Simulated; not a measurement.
Input:

Input:
```yaml
crystal:
  periodic: [false, false, false]
  atoms:
    - {symbol: Cs, position_ang: [-0.00000000, -0.00000000, -1.22009712]}
    - {symbol: Br, position_ang: [0.00000000, 0.00000000, 1.91729547]}
basis:
  gaussian:
    orbitals: def2-TZVP
hamiltonian:
  xc: {name: r2SCAN}
relax: {f_tol: 0.003, max_steps: 100}
```

Q: Predict the final energy.

A: -2594.39541 Eh (r2SCAN/def2-TZVP). The basis has 77 functions.
